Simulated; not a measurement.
Q: These are the eigenvalues of the occupied orbitals of an atom or ion with whole-number occupations (hartree). All-electron calculation, scalar-relativistic Kohn-Sham, exchange-only LDA, spin-polarised, spherical densities, point nucleus. Program: a radial shooting solver on a logarithmic mesh with Libxc functionals.

1s up: -3502.525
1s down: -3502.516
2s up: -695.3113
2s down: -695.1166
2p up: -604.4856
2p down: -604.3179
3s up: -224.9440
3s down: -224.8066
3p up: -198.9878
3p down: -198.8408
3d up: -173.9412
3d down: -173.7585
4s up: -101.4657
4s down: -100.9834
4p up: -91.97491
4p down: -91.49956
4d up: -82.11159

Which element is it, and in what charge state? The configuration may be excited. Open shells, if any, are filled with parallel spins first.

A: Z = 84, polonium, charge +44: Po44+ in [Kr] 4d4. The list shows which subshells hold electrons but not how many an open one holds; the 1s level, -3502.5 hartree, gives Z - s = 83.7 by -(Z - s)^2/2, which with screening and relativity narrows Z to a few neighbours, and the depths of the outer levels then fix element, charge and occupations together.

Cost: the run behind this needed 0.2 s on one thread (processor not recorded).
